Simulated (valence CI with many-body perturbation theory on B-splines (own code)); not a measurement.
# Questions on Rg⁸⁰⁺

Method: valence CI with perturbative core correlation (CI+MBPT): three valence electrons over a frozen Dirac-Fock core [Ar] 3d10, a basis of 11 s, 11 p, 9 d, 7 f, 5 g, 2 h, 1 i functions for each j, with the one-electron correlation potential Σ1, the two-electron term Σ2, the three-electron term Σ3, Breit, model QED; selected CI, second order for the rest (own B-spline code, finite nucleus).

No measured spectrum was set against this ion. As an estimate, large intervals hold to a few tenths of a per cent, small ones and those within an open d or f shell to about a per cent. The start configuration was taken from a lighter ion of the sequence.

Levels are named by their leading jj configuration (3d3/2^4 stands for four electrons in 3d with j = 3/2), which in mixed levels can hold well under half, so a name can repeat and another be missing.

Rates and lifetimes use the calculated energies. Strong lines usually hold to 10 to 20 %, long lifetimes can be off by a factor of two.

(1) What is the ground level?

(2) Among levels below 2721.0 eV, which E1 lines absorb most strongly from the ground level?

(3) Where does the other parity begin?

(4) How well does LS coupling describe the low levels?

(5) What is the ionisation energy?

Results:

(1) (4s^2 4p1/2) J=1/2, composition 100 % 4s²4p ²P°, g = 0.644.

(2) to (4s^2 4d3/2) J=3/2 at 1.017 nm, f = 1.26; to (4s 4p1/2 4p3/2) J=3/2 at 1.096 nm, f = 0.667; to (4s 4p1/2 4p3/2) J=1/2 at 1.093 nm, f = 0.572.

(3) At (4s 4p1/2^2) J=1/2, 208.0 eV.

(4) Among the lowest 20 levels the leading LS term, summed over configurations, holds 64 % on average. For single configurations the figures are 63 % in LS and 98 % in jj coupling. Terms mix most in the J = 3/2 level at 1428.6 eV, where the leading one holds 34 %.

(5) 7556.9 eV.

Time and hardware: the calculation behind this took 2 min (wall time) on one thread of Arm Neoverse V1. The host was shared with other jobs, which can slow a run.
